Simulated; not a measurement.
Reactions of CH4GeO2, SMILES `O=[C](O)[GeH3]`.

Gas-phase electronic energies from the program, PBE0-D4/def2-TZVP geometries. CCSD(T)/CBS is the MP2 limit (def2-TZVPP, def2-QZVPP) plus CCSD(T) − MP2 in def2-TZVPP, frozen cores. This one scheme is used for every species. Functionals use def2-TZVPP. B3LYP here is the variant with VWN-RPA as its local correlation; programs differ in this. For Ge outer-core shells are correlated without core-valence functions, which leaves a few kJ/mol of doubt a bond. Scalar relativity is left out up to krypton. Each species was taken in one conformer, which may not be the lowest.

```json
{"reaction": "`O=[C](O)[GeH3]` + `F[SiH]1CS1` → `F[Si@H]1S[C@@H]1[GeH3]` + `O=CO`", "CCSD(T)/CBS(def2) (kJ/mol)": "-19"}
{"reaction": "`O=[C](O)[GeH3]` + `C=CNC` → `C[NH][GeH3]` + `C=CC(=O)O`", "CCSD(T)/CBS(def2) (kJ/mol)": "-49"}
{"reaction": "`O=[C](O)[GeH3]` + `C#C[SiH2][GeH3]` → `[GeH3][GeH3]` + `C#C[SiH2]C(=O)O`", "CCSD(T)/CBS(def2) (kJ/mol)": "?"}
{"reaction": "`O=[C](O)[GeH3]` + `CC(=O)O` → `CC(=O)[O][GeH3]` + `O=CO`", "CCSD(T)/CBS(def2) (kJ/mol)": "-54"}
{"reaction": "`O=[C](O)[GeH3]` + `[NH2][GeH3]` → `[GeH3][NH][GeH3]` + `O=CO`", "CCSD(T)/CBS(def2) (kJ/mol)": "-29"}
{"reaction": "`O=[C](O)[GeH3]` + `CC1C=C1F` → `FC1=C[CH]1[GeH3]` + `CC(=O)O`", "CCSD(T)/CBS(def2) (kJ/mol)": "?"}
{"reaction": "`O=[C](O)[GeH3]` + `O[SiH](F)S` → `O[SiH](F)[S][GeH3]` + `O=CO`", "CCSD(T)/CBS(def2) (kJ/mol)": "-71"}
{"reaction": "`O=[C](O)[GeH3]` + `O[SiH2][SiH3]` → `O=C(O)O[SiH2][SiH3]` + GeH₄", "CCSD(T)/CBS(def2) (kJ/mol)": "-22"}
{"reaction": "`O=[C](O)[GeH3]` + `[CH3][GeH]([F])[Cl]` → `[F][GeH]([Cl])[GeH3]` + `CC(=O)O`", "CCSD(T)/CBS(def2) (kJ/mol)": "?"}
{"reaction": "`O=[C](O)[GeH3]` + `CN[SiH2]F` → `C[N]([GeH3])[SiH2]F` + `O=CO`", "CCSD(T)/CBS(def2) (kJ/mol)": "-30"}
```

Question: Fill in the missing values. (An estimate is asked.)

Answer: the program gave: `O=[C](O)[GeH3]` + `C#C[SiH2][GeH3]` → `[GeH3][GeH3]` + `C#C[SiH2]C(=O)O`: -19.7 kJ/mol; `O=[C](O)[GeH3]` + `CC1C=C1F` → `FC1=C[CH]1[GeH3]` + `CC(=O)O`: -21.8 kJ/mol; `O=[C](O)[GeH3]` + `[CH3][GeH]([F])[Cl]` → `[F][GeH]([Cl])[GeH3]` + `CC(=O)O`: -32.7 kJ/mol.

Largest T1 diagnostic: 0.016, for `O=CO`.

Wall times of runs on species here (5 to 13 atoms): PBE0-D4/def2-TZVPP single point (25 runs), 0.65 to 11 s each on 2 to 4 threads, plus one NVIDIA H100 GPU for 2 of the runs; PBE0-D4/def2-TZVP relaxation (25 runs), 2.5 s to 2.9 min each on 2 to 4 threads, plus one NVIDIA H100 GPU for 2 of the runs; CCSD(T)/def2-QZVPP single point (3 runs), 6.5 s to 8 min each on 2 threads, plus one NVIDIA H100 GPU for one of the runs; PBE0-D4/def2-TZVP vibrational analysis (23 runs), 17 s to 3.2 min each on 2 to 4 threads, plus one NVIDIA H100 GPU for one of the runs. They ran on various AMD EPYC, Arm Neoverse and Intel Xeon processors (where recorded). Some hosts and some GPUs were shared with other jobs. The program was a development build.
